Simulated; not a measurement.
Species: Rb XXIII. Configuration: [Ne] 3s1.75 3p3 3d0.25 (fractional occupations, a model configuration). Calculated with a radial shooting solver on a logarithmic mesh with Libxc functionals: non-relativistic Kohn-Sham, LDA (Slater exchange, Perdew-Wang correlation), spin-polarised, spherical densities, point nucleus; open shells are filled with parallel spins first (spin-orbit coupling, left out, can overturn this in heavy ions); relativity is left out, which matters for an element this heavy.

Normalised radial functions P(r) = r R(r), r in bohr:

```
   r/bohr * 2p down, o 3p down (the largest magnitude, 2.48, reaches the edge; | marks zero, & curves that meet)
 0.001523                             &
 0.001703                             &
  0.00189                             &
 0.002114                             &
 0.002365                             &
 0.002645                             &
 0.002958                             &
 0.003309                             &
 0.003672                             &
 0.004107                             &
 0.004593                             &
 0.005138                             &
 0.005747                             &
 0.006428                             o*
 0.007132                             o*
 0.007978                             o*
 0.008923                             |&
 0.009981                             |&
  0.01116                             |o*
  0.01249                             |o*
  0.01385                             |o*
   0.0155                             |o *
  0.01733                             | o*
  0.01939                             | o *
  0.02169                             | o  *
  0.02406                             |  o  *
  0.02691                             |  o   *
   0.0301                             |   o   *
  0.03367                             |    o   *
  0.03766                             |    o     *
  0.04212                             |     o      *
  0.04674                             |      o      *
  0.05228                             |       o       *
  0.05848                             |        o        *
  0.06541                             |        o          *
  0.07316                             |         o           *
  0.08183                             |          o            *
   0.0908                             |          o             *
   0.1016                             |          o              *
   0.1136                             |         o                *
   0.1271                             |        o                 *
   0.1421                             |      o                  *
   0.1577                             |    o                   *
   0.1764                             | o                    *
   0.1973                            o|                    *
   0.2207                        o    |                 *
   0.2468                    o        |              *
   0.2761                 o           |           *
   0.3063              o              |        *
   0.3426            o                |     *
   0.3832           o                 |   *
   0.4286           o                 |  *
   0.4794            o                | *
   0.5363              o              |*
    0.595                o            *
   0.6656                   o         *
   0.7444                      o      *
   0.8327                         o   *
   0.9314                          o  *
    1.042                            o*
    1.156                            o*
    1.293                             &
    1.446                             &
```

2p down: eigenvalue -2694.5 eV, 0 radial nodes, <r> = 0.155 bohr, 90 % of the charge inside 0.251 bohr. 3p down (empty): eigenvalue -974.56 eV, 1 radial node at r = 0.190 bohr, <r> = 0.437 bohr, 90 % of the charge inside 0.647 bohr.

The run behind this needed 0.14 s (wall time) on one thread (processor not recorded).
